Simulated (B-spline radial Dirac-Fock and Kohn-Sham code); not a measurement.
Cm⁶⁺: eigenvalues, ΔSCF and the reference

System: curium as Cm⁶⁺, 1s2 2s2 2p6 3s2 3p6 3d10 4s2 4p6 4d10 4f14 5s2 5p6 5d10 5f4 6s2 6p6.

The density-functional columns are spherical, spin-unpolarised Dirac-Kohn-Sham results without Breit or QED terms: −ε is minus the orbital energy of the initial state and ΔSCF the difference of two total energies. The reference in the last column comes from Dirac-Fock (average of configuration) total-energy differences with a finite nucleus, the Breit interaction including its frequency dependence, and self-energy and vacuum-polarisation corrections. All numbers are from a radial finite-basis atomic code, in eV; a selection of levels is shown. For the 1s level of heavy atoms much of the gap between ΔSCF and the reference is the Breit and QED part, -855.9 eV here; for other levels the error of the functional can be larger.

```
     level    PBE −ε  PBE ΔSCF    LDA −ε  LDA ΔSCF  Dirac-Fock
    K (1s)  128440.9  129274.6  128348.5  129178.7    128322.3
   L1 (2s)   24452.6   24615.4   24437.2   24600.3     24626.0
L2 (2p1/2)   23646.8   23861.4   23638.8   23853.6     23745.9
L3 (2p3/2)   18908.0   19070.0   18905.0   19067.2     19063.9
   M1 (3s)    6320.3    6371.6    6316.2    6367.7      6440.8
M2 (3p1/2)    5946.0    6001.9    5944.2    6000.2      6042.0
M3 (3p3/2)    4842.0    4889.3    4841.5    4888.9      4942.1
M4 (3d3/2)    4246.7    4303.8    4247.0    4304.0      4322.1
M5 (3d5/2)    4028.3    4082.5    4028.6    4082.9      4107.2
   N1 (4s)    1712.2    1736.5    1710.3    1734.6      1786.3
N2 (4p1/2)    1539.9    1564.4    1539.0    1563.5      1603.7
N3 (4p3/2)    1245.8    1267.9    1245.0    1267.1      1308.1
N4 (4d3/2)     971.3     993.7     971.2     993.6      1018.8
N5 (4d5/2)     918.0     939.8     917.9     939.7       965.3
N6 (4f5/2)     556.7     579.6     557.2     580.1       582.7
N7 (4f7/2)     542.3     564.9     542.8     565.4       568.7
   O1 (5s)     451.2     464.7     451.4     464.9       482.5
O2 (5p1/2)     381.7     394.9     382.2     395.4       406.9
O3 (5p3/2)     307.9     320.1     307.9     320.0       333.6
O4 (5d3/2)     205.1     216.6     205.3     216.7       219.0
O5 (5d5/2)     193.9     205.1     194.0     205.2       207.8
 O6,7 (5f)     80.25     89.57     80.52     89.84       87.18
   P1 (6s)     126.6     134.8     127.0     135.2       137.6
P2 (6p1/2)     104.1     111.8     104.5     112.2       110.6
P3 (6p3/2)     89.11     96.08     89.39     96.39       94.96
```

**Question.** Order the estimates of the K (1s) level by their distance from the Dirac-Fock value, nearest first.
A. LDA ΔSCF
B. PBE −ε
C. LDA −ε
D. PBE ΔSCF

**Answer.** C (26.2 eV), B (118.6 eV), A (856.4 eV), D (952.3 eV).

An eigenvalue near the reference for a deep level is a cancellation of errors: it lacks relaxation, carries self-interaction and omits Breit and QED terms.

Values without a named source are computed, but for edge energies of neutral atoms, which are taken from tables.
